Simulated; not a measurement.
One geometry of CH$_{4}$FInO$_{2}$ (`C[O][In]([OH])[F]`), several functionals.

```yaml
crystal:
  periodic: [false, false, false]
  atoms:
    - {symbol: C, position_ang: [-0.713165, 0.107745, 1.570870]}
    - {symbol: O, position_ang: [-0.087301, 0.996267, 0.670552]}
    - {symbol: In, position_ang: [0.589326, 0.401894, -1.066276]}
    - {symbol: O, position_ang: [0.531703, -1.422672, -1.801509]}
    - {symbol: F, position_ang: [1.416904, 1.736412, -2.208629]}
    - {symbol: H, position_ang: [-1.637305, -0.322123, 1.166263]}
    - {symbol: H, position_ang: [-0.059496, -0.718071, 1.876242]}
    - {symbol: H, position_ang: [-0.973302, 0.678076, 2.467482]}
    - {symbol: H, position_ang: [0.932647, -1.457528, -2.674995]}
basis:
  gaussian: {orbitals: def2-TZVPP}
hamiltonian: {xc: pbe, dispersion: d4}
output: {forces: true, orbitals: {seedname: orbitals}}
```

```sh
$ dft run in.yaml --threads 4 --pin off --events-out ev --progress --plain --max-ram 10444MiB
```

Shortened log:

```
Functional definition: PBE
1262 factors; their error is unknown
mean field evaluation 1: about -13063.7420 eV, gradient 1.0e2 eV
mean field evaluation 2: about -12934.9160 eV, gradient 2.5e2 eV
mean field evaluation 4: about -13081.1451 eV, gradient 3.9e1 eV
mean field evaluation 8: about -13083.4638 eV, gradient 6.0e-1 eV
mean field evaluation 16: about -13083.4473 eV, gradient 1.0e-3 eV
mean field -13083.44724911 eV, -480.8078181258 hartree, gradient 2.2e-5 eV, S^2 0.000000; 0 other end points of the search recorded, 0 dependent functions left out
reference -13083.44732118 eV, -480.8078207742 hartree; 28, 28 occupied and 202, 202 virtual orbitals, 1262 factors
Total energy: -13083.59548358 eV, -480.8132656420 hartree
Atom 0 at    -0.713165     0.107745     1.570870 Å, force    -0.107562    -0.242787     0.105124 eV/Å
Atom 1 at    -0.087301     0.996267     0.670552 Å, force     0.042866     0.577029     0.195946 eV/Å
Atom 2 at     0.589326     0.401894    -1.066276 Å, force    -0.015814    -0.051797     0.003974 eV/Å
Atom 3 at     0.531703    -1.422672    -1.801509 Å, force    -0.242160    -0.566544     0.251259 eV/Å
Atom 4 at     1.416904     1.736412    -2.208629 Å, force     0.246474     0.410530    -0.333089 eV/Å
Atom 5 at    -1.637305    -0.322123     1.166263 Å, force    -0.204143    -0.101819    -0.057313 eV/Å
Atom 6 at    -0.059496    -0.718071     1.876242 Å, force     0.119154    -0.181954     0.088728 eV/Å
Atom 7 at    -0.973302     0.678076     2.467482 Å, force    -0.051241     0.138452     0.190802 eV/Å
Atom 8 at     0.932647    -1.457528    -2.674995 Å, force     0.212426     0.018889    -0.445432 eV/Å
Dipole moment:    -0.147230    -0.340602     0.150140 e Å
```

Hardware: 4 threads of an Arm Neoverse V1 on a shared host. Wall time 2.4 s, peak host memory 0.27 GiB.

With the line `hamiltonian: {xc: {name: B3LYP}, dispersion: d4}` (abridged; 4.4 s):

```
Functional definition: B3LYP
mean field evaluation 16: about -13093.5965 eV, gradient 3.3e-4 eV
mean field -13093.59650493 eV, -481.1807963976 hartree, gradient 2.6e-5 eV, S^2 0.000000
Total energy: -13093.83599974 eV, -481.1895976696 hartree
Atom 0 force    -0.197485    -0.228017     0.307030 eV/Å
Atom 1 force     0.039179     0.265714     0.049269 eV/Å
Atom 2 force     0.001510     0.027036     0.007512 eV/Å
Atom 3 force    -0.017173    -0.278301    -0.094483 eV/Å
Atom 4 force     0.135024     0.223963    -0.182961 eV/Å
Atom 5 force     0.048860     0.021174     0.020523 eV/Å
Atom 6 force    -0.033486     0.042856    -0.016858 eV/Å
Atom 7 force     0.011012    -0.029718    -0.041855 eV/Å
Atom 8 force     0.012558    -0.044708    -0.048177 eV/Å
Dipole moment:    -0.149311    -0.351389     0.148836 e Å
```

The same input with `hamiltonian: {xc: {name: revPBE}, dispersion: d4}` and no forces (abridged; 1.9 s):

```
Functional definition: revPBE
mean field evaluation 16: about -13090.4971 eV, gradient 1.1e-3 eV
mean field -13090.49714886 eV, -481.0668971628 hartree, gradient 3.2e-5 eV, S^2 0.000000
Total energy: -13090.91739653 eV, -481.0823409799 hartree
```

The same input with `hamiltonian: {xc: lda}` and no forces (abridged; 1.2 s):

```
Functional definition: SPW92
mean field evaluation 16: about -13026.2558 eV, gradient 9.4e-4 eV
mean field -13026.25578341 eV, -478.7060705271 hartree, gradient 2.8e-5 eV, S^2 0.000000
Total energy: -13026.25584968 eV, -478.7060729624 hartree
```

With the line `hamiltonian: {xc: {name: wB97X-V}}` and no forces (abridged; 8 s):

```
Functional definition: wB97X-V
mean field evaluation 16: about -13088.4866 eV, gradient 1.6e-4 eV
mean field -13088.48664910 eV, -480.9930126596 hartree, gradient 4.8e-5 eV, S^2 0.000000
Total energy: -13088.48664577 eV, -480.9930125371 hartree
```

Changing it to `hamiltonian: {xc: {name: r2SCANh}, dispersion: d4}` and no forces (abridged; 5 s):

```
Functional definition: r2SCANh
mean field evaluation 16: about -13088.9720 eV, gradient 5.9e-4 eV
mean field -13088.97201222 eV, -481.0108494250 hartree, gradient 6.8e-5 eV, S^2 0.000000
Total energy: -13089.01106205 eV, -481.0122844798 hartree
```

B3LYP takes the VWN-RPA correlation (the form of Gaussian; ORCA's B3LYP/G).
